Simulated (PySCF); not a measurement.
lanthanum atom (La), doublet (typed; the unrestricted solution is spin-contaminated) (core potentials on La); PBE/def2-TZVP, TDA (PySCF).

This input is right and runs as meant.

Here is a job for PySCF.
```python
from pyscf import gto, scf, dft, tdscf

mol = gto.Mole()
mol.atom = '''
    La    0.00000000    0.00000000    0.00000000
'''
mol.basis = 'def2-tzvp'
mol.ecp = {'La': 'def2-tzvp'}
mol.spin = 1
mol.verbose = 3
mol.build()

mf = dft.UKS(mol)
mf.xc = 'pbe'
mf.kernel()
td = mf.TDA()
td.nstates = 5
td.kernel()
td.analyze(verbose=3)
```

It converges to -31.49209 Eh.

Edit:
```diff
 td.nstates = 5
+td.max_cycle = 1
 td.kernel()
```

### Question
What happens when this is run?

### Answer
td.max_cycle is too small. The run doesn't converge: `TD-SCF states [0, 1, 2, 3, 4] not converged.`.

Edit:
```diff
 mf.kernel()
-td = mf.TDA()
+td = mf.TDDFT_TDA()
 td.nstates = 5
```

### Question
Predict the outcome of the edited job.

### Answer
The class name is misspelt. The run stops with an error: `AttributeError: 'UKS' object has no attribute 'TDDFT_TDA'`.
